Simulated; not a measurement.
Problem. These are the eigenvalues of the occupied orbitals of an atom or ion with whole-number occupations (eV). All-electron calculation, Dirac Kohn-Sham, PBE, spin-unpolarised, spherical densities, finite nucleus; Fermi nuclear charge, rms radius of each element as measured or else 0.836 A^(1/3) + 0.57 fm. Program: a radial shooting solver on a logarithmic mesh with Libxc functionals.

| orbital | eigenvalue |
|---|---|
| 1s1/2 | -142158.4 |
| 2s1/2 | -27447.38 |
| 2p1/2 | -26587.39 |
| 2p3/2 | -20741.29 |
| 3s1/2 | -7122.768 |
| 3p1/2 | -6719.739 |
| 3p3/2 | -5343.591 |
| 3d3/2 | -4708.100 |
| 3d5/2 | -4443.664 |
| 4s1/2 | -1913.987 |
| 4p1/2 | -1725.637 |
| 4p3/2 | -1352.070 |
| 4d3/2 | -1054.352 |
| 4d5/2 | -988.0207 |
| 4f5/2 | -595.7313 |
| 4f7/2 | -577.3073 |
| 5s1/2 | -455.3405 |
| 5p1/2 | -377.3374 |
| 5p3/2 | -280.5627 |
| 5d3/2 | -166.1899 |
| 5d5/2 | -151.8421 |
| 6s1/2 | -79.7891 |
| 6p1/2 | -56.2119 |
| 6p3/2 | -40.6780 |
| 5f5/2 | -26.7930 |
| 5f7/2 | -24.7162 |
| 7s1/2 | -17.5405 |

Which element is it, and in what charge state? The configuration may be excited. Open shells, if any, are shared by 2j + 1.

Solution. Z = 100, fermium, charge +2: Fm2+ in [Rn] 5f11 7s1. The list shows which subshells hold electrons but not how many an open one holds; the 1s level, -5224.2 hartree, gives Z - s = 102.2 by -(Z - s)^2/2, which with screening and relativity narrows Z to a few neighbours, and the depths of the outer levels then fix element, charge and occupations together.

Timing: the calculation behind this needed 0.21 s of wall time on one thread (processor not recorded).
